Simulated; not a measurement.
`F/C=C/C(F)(F)F` and `FC(F)(F)[SeH]` differ in one atom or group.

PBE0-D4/def2-TZVP geometries, multiplicity 1. Each molecule was computed in one conformer, which needn't be the lowest.

Scalar relativity is left out up to krypton. Spin–orbit coupling is left out; it splits and shifts lone-pair levels of the heavy atoms by tenths of an eV.

| property | `F/C=C/C(F)(F)F` |
| --- | --- |
| HOMO energy (PBE/def2-TZVPP) / eV | -7.24 |
| size of the dipole moment (ωB97M-V/def2-TZVPP) / D | 1.21 |
| LUMO energy (B3LYP/def2-TZVPP) / eV | -0.96 |
| HOMO energy (B3LYP/def2-TZVPP) / eV | -8.37 |
| size of the dipole moment (B3LYP/def2-TZVPP) / D | 1.19 |
| ideal-gas entropy at 298 K and 1 bar (rigid rotor, harmonic PBE0-D4/def2-TZVP) / J/(mol·K) | 338 |

Question: What does the change do to each property? (An estimate is asked.)

Answer: The calculation gave: 
| property | `FC(F)(F)[SeH]` | shift |
| --- | --- | --- |
| HOMO energy (PBE/def2-TZVPP) / eV | -6.38 | 0.86 |
| size of the dipole moment (ωB97M-V/def2-TZVPP) / D | 1.41 | 0.20 |
| LUMO energy (B3LYP/def2-TZVPP) / eV | -1.11 | -0.15 |
| HOMO energy (B3LYP/def2-TZVPP) / eV | -7.43 | 0.94 |
| size of the dipole moment (B3LYP/def2-TZVPP) / D | 1.38 | 0.19 |
| ideal-gas entropy at 298 K and 1 bar (rigid rotor, harmonic PBE0-D4/def2-TZVP) / J/(mol·K) | 321 | -17 |

With PBE0 the HOMO rises by 0.93 eV and the LUMO falls by 0.14 eV, so the gap narrows by about 1.07 eV. PBE moves the HOMO by 0.86 eV and ωB97M-V by 0.97 eV. The zero-point energy changes by -74.0 kJ/mol with -9 modes. Dipoles are sizes alone; their direction can turn.

B3LYP here is the variant with VWN-RPA as its local correlation; programs differ in this.

Positive LUMOs are unbound, so they and the gaps depend on the basis.

Wall-clock times of runs on species here (6 to 9 atoms): PBE0-D4/def2-TZVPP single point (2 runs), 5.5 to 6.5 s each on 2 to 4 threads; B97M-V/def2-TZVPP single point (2 runs), 6.5 to 11 s each on 2 to 4 threads; wB97M-V/def2-TZVPP single point (2 runs), 7 to 14 s each on 2 to 4 threads; PBE0-D4/def2-TZVP vibrational analysis (2 runs), 55 to 76 s each on 2 to 4 threads, plus one NVIDIA H100 GPU for one of the runs. The processor was Arm Neoverse V2 (where recorded). Some hosts and some GPUs were shared, and the program was a development build.
